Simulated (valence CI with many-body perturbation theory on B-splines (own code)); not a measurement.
Fm⁸⁷⁺: calculated level list

Level of theory: relativistic CI+MBPT: three valence electrons over a frozen Dirac-Fock core [Ne], radial functions for each j: 9 s, 9 p, 8 d, 6 f, 3 g, 1 h, with the one-electron correlation potential Σ1, the two-electron term Σ2, the three-electron term Σ3, Breit, model QED; selected CI, second order for the rest, scaled by the run's own slope (own B-spline code, finite nucleus).

No measured spectrum was set against this ion. As an estimate, large intervals hold to a few tenths of a per cent, small ones and those within an open d or f shell to about a per cent.

Levels 1 to 33 of 33, with energies above the lowest level, (3s^2 3p1/2) J=1/2. "Leading %" is the weight of the configuration and term that name the level; weights of strongly mixed levels are sums over their largest components and can fall short, so below about 35 % the name and the second component can differ from the true leading terms, or belong to a minority configuration. In the jj column 3d3/2^4 stands for four electrons in 3d with j = 3/2.

```csv
No.,Configuration,Term,J,E (eV),Leading %,g,Leading jj
1,3s2 3p,2P°,1/2,0.0,100,0.626,3s^2 3p1/2 (100 %)
2,3s 3p2,4P,1/2,281.1,47,2.005,3s 3p1/2^2 (100 %)
3,3s2 3p,2P°,3/2,1623.2,99,1.307,3s^2 3p3/2 (99 %)
4,3s 3p2,4P,3/2,1855.6,85,1.579,3s 3p1/2 3p3/2 (98 %)
5,3s 3p2,2D,5/2,1883.7,65,1.308,3s 3p1/2 3p3/2 (99 %)
6,3s 3p2,2D,3/2,1905.4,34,0.961,3s 3p1/2 3p3/2 (66 %)
7,3s 3p2,2P,1/2,1928.4,68,1.294,3s 3p1/2 3p3/2 (100 %)
8,3s2 3d,2D,3/2,1977.2,65,0.842,3s^2 3d3/2 (65 %)
9,3s 3p 3d,4F°,3/2,2161.5,65,0.602,3s 3p1/2 3d3/2 (92 %)
10,3s 3p 3d,2F°,5/2,2191.9,37,0.990,3s 3p1/2 3d3/2 (100 %)
11,3p3,2P°,3/2,2192.7,31,1.150,3p1/2^2 3p3/2 (63 %)
12,3s 3p 3d,4D°,1/2,2234.9,52,0.413,3s 3p1/2 3d3/2 (100 %)
13,3s 3p 3d,4D°,3/2,2255.6,22,1.252,3s 3p1/2 3d3/2 (72 %)
14,3s2 3d,2D,5/2,2281.7,99,1.176,3s^2 3d5/2 (99 %)
15,3p2 3d,2D,3/2,2499.7,43,0.769,3p1/2^2 3d3/2 (99 %)
16,3s 3p 3d,4P°,5/2,2519.6,38,1.338,3s 3p1/2 3d5/2 (100 %)
17,3s 3p 3d,2F°,7/2,2543.2,41,1.214,3s 3p1/2 3d5/2 (100 %)
18,3s 3p 3d,2F°,5/2,2558.3,49,1.021,3s 3p1/2 3d5/2 (100 %)
19,3s 3p 3d,2P°,3/2,2562.4,39,1.113,3s 3p1/2 3d5/2 (98 %)
20,3p2 3d,2D,5/2,2852.8,37,1.177,3p1/2^2 3d5/2 (99 %)
21,3s 3p2,4P,5/2,3494.8,65,1.431,3s 3p3/2^2 (100 %)
22,3s 3p2,2S,1/2,3551.0,67,1.943,3s 3p3/2^2 (99 %)
23,3s 3p2,2P,3/2,3561.6,57,1.176,3s 3p3/2^2 (99 %)
24,3p3,2D°,5/2,3784.9,44,1.191,3s 3p3/2 3d3/2 (56 %)
25,3p3,4S°,3/2,3800.8,37,1.410,3p1/2 3p3/2^2 (67 %)
26,3s 3p 3d,4P°,1/2,3816.4,76,2.092,3s 3p3/2 3d3/2 (91 %)
27,3s 3p 3d,4D°,3/2,3819.4,35,1.232,3s 3p3/2 3d3/2 (76 %)
28,3s 3p 3d,2F°,7/2,3827.0,47,1.185,3s 3p3/2 3d3/2 (99 %)
29,3p3,2P°,1/2,3828.9,63,0.661,3p1/2 3p3/2^2 (63 %)
30,3p3,2D°,5/2,3834.2,35,1.119,3s 3p3/2 3d3/2 (64 %)
31,3s 3p 3d,2D°,3/2,3874.3,54,1.008,3s 3p3/2 3d3/2 (90 %)
32,3s 3p 3d,2F°,5/2,3890.0,49,0.997,3s 3p3/2 3d3/2 (80 %)
33,3s 3p 3d,2P°,1/2,3903.1,50,0.614,3s 3p3/2 3d3/2 (73 %)
```

The ionisation energy to 3s2 1S_0 of the next ion comes out as 14402 eV (NIST: 14400 ± 250 eV (theoretical)). All 33 levels together are meant to be complete up to 4029.3 eV.

Cost: the run behind this took 16 s of wall time on one thread of Arm Neoverse V1. The host was shared, so the time is rough.
